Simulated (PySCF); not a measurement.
**Correlation energy of Db⁹³⁺ (dubnium, charge +93)**

[Ne] 3s2, closed-shell 1S. Computed with PySCF 2.14 in an uncontracted even-tempered set (16 s from 40 bohr⁻², ratio 2.5; 13 p from 52 bohr⁻², ratio 2.5; 4 d from 180 bohr⁻², ratio 2.7; 4 f from 280 bohr⁻², ratio 2.7), with the spin-free X2C one-electron Hamiltonian (Gaussian nucleus). Frozen: 1s2; 10 electrons correlated; the 18 highest virtual orbitals of each spin left out.

```csv
level,correlation energy (mhartree)
CCSD,-524.68
(T),-0.10
CCSD(T),-524.78
```

Diagnostics: T1 = 3.5e-05, D1 = 0.0001, largest double amplitude 0.012.

**Question.** Is a single reference adequate?

**Answer.** Yes, within this model without spin-orbit coupling: T1 lies below 0.03 and no double amplitude reaches 0.07.

At this charge the one-electron X2C treatment keeps the bare 1/r₁₂, with no two-electron picture change or Breit term. The effect here is smaller than on the frozen 1s shell; and a scalar Hamiltonian misses the large spin-orbit splitting of the p shells, which matters for ns² → np² pairs.
